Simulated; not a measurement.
Md XXX, configuration [Xe] 4f14 5d4. All-electron calculation, scalar-relativistic Kohn-Sham, PBE, spin-unpolarised, spherical densities, finite nucleus; Fermi nuclear charge, rms radius 5.89 fm (estimated from 0.836 A^(1/3) + 0.57 fm). Program: a radial shooting solver on a logarithmic mesh with Libxc functionals.

Radial electron density D(r) = 4 pi r^2 rho(r):

| r (bohr) | D(r) (e/bohr) |
|---|---|
| 0.0009576 | 34.89 |
| 0.001097 | 40.81 |
| 0.001247 | 47.11 |
| 0.001429 | 54.60 |
| 0.001624 | 62.40 |
| 0.00186 | 71.46 |
| 0.002114 | 80.64 |
| 0.002422 | 90.96 |
| 0.002753 | 101.0 |
| 0.003129 | 111.1 |
| 0.003585 | 121.5 |
| 0.004074 | 130.6 |
| 0.004668 | 139.0 |
| 0.005305 | 145.2 |
| 0.006078 | 149.5 |
| 0.006908 | 151.1 |
| 0.007914 | 149.9 |
| 0.008995 | 146.6 |
| 0.01031 | 141.3 |
| 0.01171 | 136.0 |
| 0.01342 | 131.7 |
| 0.01525 | 130.7 |
| 0.01733 | 134.2 |
| 0.01986 | 143.7 |
| 0.02257 | 157.6 |
| 0.02586 | 175.3 |
| 0.02939 | 191.0 |
| 0.03367 | 202.1 |
| 0.03827 | 203.8 |
| 0.04384 | 195.6 |
| 0.04983 | 181.5 |
| 0.05709 | 166.9 |
| 0.06489 | 161.0 |
| 0.07375 | 166.5 |
| 0.08449 | 182.0 |
| 0.09603 | 196.1 |
| 0.11 | 198.2 |
| 0.125 | 183.0 |
| 0.1433 | 155.4 |
| 0.1628 | 133.2 |
| 0.1865 | 126.5 |
| 0.212 | 135.4 |
| 0.2429 | 146.2 |
| 0.2761 | 142.6 |
| 0.3163 | 119.8 |
| 0.3595 | 89.87 |
| 0.4086 | 64.45 |
| 0.4681 | 48.77 |
| 0.532 | 41.24 |
| 0.6095 | 33.72 |
| 0.6927 | 24.24 |
| 0.7936 | 13.71 |
| 0.902 | 6.315 |
| 1.033 | 2.100 |
| 1.175 | 0.5584 |
| 1.346 | 0.09685 |
| 1.529 | 0.01295 |
| 1.752 | 0.0009890 |

D(r) has 4 maxima, at r = 0.00702, 0.0368, 0.105, 0.253 bohr, and minima at 0.0148, 0.0649, 0.182 bohr, inside which lie 1.81, 10.66, 30.18 electrons.

Timing: the calculation behind this needed 3.9 s of wall time on one thread (processor not recorded).
